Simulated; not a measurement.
Q: Coulomb parameter of the 5d shell of the rhenium ion Re+ in the model configuration [Xe] 4f14 5d5 6s1, as a second difference U = [E(n + 0.5) + E(n - 0.5) - 2 E(n)] / (0.5)^2 with all orbitals relaxed. "Bare": the charge of the atom changes with n. "Screened": the 6s shell takes up the change at fixed total charge, which measures U(5d,5d) + U(6s,6s) - 2 U(5d,6s). Calculated with a radial shooting solver on a logarithmic mesh with Libxc functionals: scalar-relativistic Kohn-Sham, PBE, spin-unpolarised, spherical densities, point nucleus. Estimate both.

A: U(bare) = 9.877 eV, U(screened by 6s) = 0.861 eV, against the Slater integral F0(5d,5d) = 13.372 eV with frozen orbitals.

Cost: 5 timed runs behind this took 0.22 to 0.23 s of wall time each (median 0.23 s), on one thread (processor not recorded).
